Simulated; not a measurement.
Trial structure: [H5Si2]+ (intended: bonds 5 H–Si, 1 Si–Si), torsions set: H3-Si1-Si2-H5 = 180 deg.

```xyz
7

Si     1.2554    -0.1514     0.0072
Si    -1.1155     0.1131    -0.0092
H      2.2513     0.9318    -0.0197
H      2.0793    -1.3696     0.0413
H     -1.6549    -1.2491     0.0273
H     -1.4002     0.8912     1.2028
H     -1.4155     0.8341    -1.2496
```
Charge +1, spin multiplicity 1.

Task: Describe the outcome of relaxing it with PBE/def2-TZVP, restricted.

Result: After 7 energy evaluations the energy has fallen by 7.73 kJ/mol and the intended bonds are there. The end point (Cs): first-order saddle, 76i cm⁻¹. The set torsions now read 180°. The lowest imaginary mode moves mainly H4, H3, H6, H7. The symmetry of the start probably held the run here.
Followed downhill from there, the structure relaxes by a further 0.28 kJ/mol and now the bonds are those of the previous point (now against before: another conformation, H–Si–Si–H torsions 30/87/156° against 0/58/121/122/180°). The end point (Cs): minimum. The set torsions now read -156°.

Final geometry:
Bonds (Å): Si1–Si2 2.357, Si1–H3 1.492, Si1–H4 1.492, Si2–H5 1.486, Si2–H6 1.486, Si2–H7 1.500; angles (°): Si2–Si1–H3 123.9, Si2–Si1–H4 123.9, H3–Si1–H4 112.0, Si1–Si2–H5 106.4, Si1–Si2–H6 106.4, Si1–Si2–H7 96.4, H5–Si2–H6 117.5, H5–Si2–H7 113.7, H6–Si2–H7 113.6.

Bonds are judged by distance (1.2 times the sum of covalent radii, 1.32 for bridging hydrogen, 1.5 where pieces are held stiffly; atoms across a flat four-ring of two O, N, S or halogen bridges, and doubly bridged s-block atoms, are not joined).
